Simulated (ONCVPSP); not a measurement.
## Tl ONCV: all-electron and pseudo phase curves

```
Element                 : Tl (Z = 81)
Generator               : ONCVPSP 4.0.1
Type                    : optimised norm-conserving Vanderbilt (ONCV)
Functional              : revPBE
Relativity              : scalar-relativistic
Frozen core             : [Xe] 4f14 5d10
Valence charge          : 3
Reference configuration : 6s1.75 6p1.25
Partial waves           : 6s: rc 1.80 bohr, ncon 4, nbas 8, qcut 2.9 1/bohr, 2 projectors, debl 3.5 Ha; 6p: rc 2.55 bohr, ncon 4, nbas 8, qcut 3.9 1/bohr, 2 projectors, debl 1.8 Ha
Local potential         : polynomial inside 1.30 bohr (lpopt 5, dvloc0 -1 Ha)
Core correction         : Teter function, fcfact 2.25, rcfact 1.5
```

The phase is arctan(r·R′/R) of the radial function R(r), unwrapped; energies in Ha, scanned from -2 to 5 Ha. A pole is an energy at which the radial function vanishes at the test radius. The pseudo phase is shifted by a multiple of π to meet the all-electron one at the reference energy, and phase errors are pseudo minus all-electron; the curves can meet again beyond the range given. Levels narrower than the energy grid can be missing from the lists of poles.

Task: For each channel, where are the poles, and over which energies does the pseudopotential scatter like the atom?

Result:

| channel | radius (bohr) | reference energy (Ha) | poles, all-electron | poles, pseudo | unbroken range about the reference energy with phases within 0.05 rad | phase error 1 Ha above the reference energy (rad) |
| --- | --- | --- | --- | --- | --- | --- |
| s | 1.83 | -0.36 | 3.28 | 3.28 | the whole range | -0.001 |
| p | 2.59 | -0.09 | 1.30 | -1.25, 1.30 | -1.2 to 2.9 | -0.000 |

Note: ghosts flagged at negative energy: s at -78.3 eV, p at -33.8 eV; GHOST(+) flagged for s at 170.7 eV. A true bound ghost makes a file unfit for plane-wave use.

Phases in the s channel:

```
E (Ha)  all-electron  pseudo
 -1.98         1.075   1.077
 -1.80         1.023   1.024
 -1.62         0.960   0.959
 -1.44         0.878   0.877
 -1.26         0.773   0.771
 -1.08         0.633   0.632
 -0.90         0.449   0.448
 -0.72         0.212   0.212
 -0.54        -0.066  -0.067
 -0.36        -0.351  -0.351
 -0.18        -0.602  -0.602
  0.00        -0.801  -0.802
  0.18        -0.953  -0.954
  0.36        -1.067  -1.068
  0.54        -1.155  -1.156
  0.72        -1.223  -1.224
  0.90        -1.278  -1.279
  1.08        -1.322  -1.324
  1.26        -1.360  -1.361
  1.44        -1.391  -1.392
  1.62        -1.418  -1.419
  1.80        -1.442  -1.443
  1.98        -1.463  -1.464
  2.16        -1.482  -1.482
  2.34        -1.499  -1.499
  2.52        -1.515  -1.515
  2.70        -1.529  -1.529
  2.88        -1.543  -1.543
  3.06        -1.556  -1.556
  3.24        -1.568  -1.568
  3.42        -1.580  -1.580
  3.60        -1.591  -1.592
  3.78        -1.603  -1.604
  3.96        -1.614  -1.616
  4.14        -1.625  -1.628
  4.32        -1.637  -1.642
  4.50        -1.649  -1.657
  4.68        -1.661  -1.674
  4.86        -1.675  -1.696
```

The ONCVPSP run behind this needed 9.6 s of wall time on one thread (processor not recorded).
